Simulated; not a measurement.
mer-MoCl3(NCMe)3 (C6H9Cl3MoN3), 22 atoms. Hardware: 2 threads of AMD EPYC 7R13 on a shared host and a share (18 GiB) of an NVIDIA H100 80GB HBM3.

In the def2 sets Mo takes a core potential; there is no spin–orbit coupling. Correlated methods freeze 24 core orbitals; core or outer-core shells of Mo are correlated, in sets that lack core-valence functions. Single mean-field runs in def2-TZVP are fitted with def2-universal-jkfit.

Task: How many basis functions does each of these runs have, and roughly what does it cost? RPA@PBE/def2-TZVP, charge 0 quartet, energy, from earlier orbitals; r2SCAN-D4/def2-TZVP, charge 0 quartet, energy, from earlier orbitals; PBE0-D4/def2-SVP, charge 0 quartet, energy, from earlier orbitals; PBE-D4/def2-SVP, charge 0 quartet, energy, from earlier orbitals; ωB97M-V/def2-TZVP, charge 0 quartet, energy, from earlier orbitals; PBE-D4/def2-SVP, charge 0 quartet, relaxation, 6 steps; PBE-D4/def2-TZVP, charge 0 quartet, energy and forces, from earlier orbitals; PBE-D4/def2-SVP, charge 0 quartet, energy with a search over starts; PBE0-D4/def2-TZVP, charge 0 quartet, energy, from earlier orbitals; MP2/def2-TZVP, charge 0 quartet, energy, from earlier orbitals.

Result: Other jobs shared the machine, so times can vary by a factor of up to 3.

```tsv
run	functions	fitting or Cholesky vectors	wall time	peak host memory (GiB)
PBE-D4/def2-SVP, charge 0 quartet, energy, from earlier orbitals	256	2874	4.2 s	0.96
PBE0-D4/def2-SVP, charge 0 quartet, energy, from earlier orbitals	256	2577	5.5 s	0.93
ωB97M-V/def2-TZVP, charge 0 quartet, energy, from earlier orbitals	484	1482	8.5 s	1.5
RPA@PBE/def2-TZVP, charge 0 quartet, energy, from earlier orbitals	484	3192	8.6 s	2.5
PBE-D4/def2-SVP, charge 0 quartet, energy with a search over starts	256	2874	12 s	0.96
MP2/def2-TZVP, charge 0 quartet, energy, from earlier orbitals	484	3192	12 s	1.1
PBE-D4/def2-SVP, charge 0 quartet, relaxation, 6 steps	256	2874	21 s	0.92
PBE0-D4/def2-TZVP, charge 0 quartet, energy, from earlier orbitals	484	1482	21 s	1.1
PBE-D4/def2-TZVP, charge 0 quartet, energy and forces, from earlier orbitals	484	1482	22 s	1.1
r2SCAN-D4/def2-TZVP, charge 0 quartet, energy, from earlier orbitals	484	1482	22 s	1.2
```
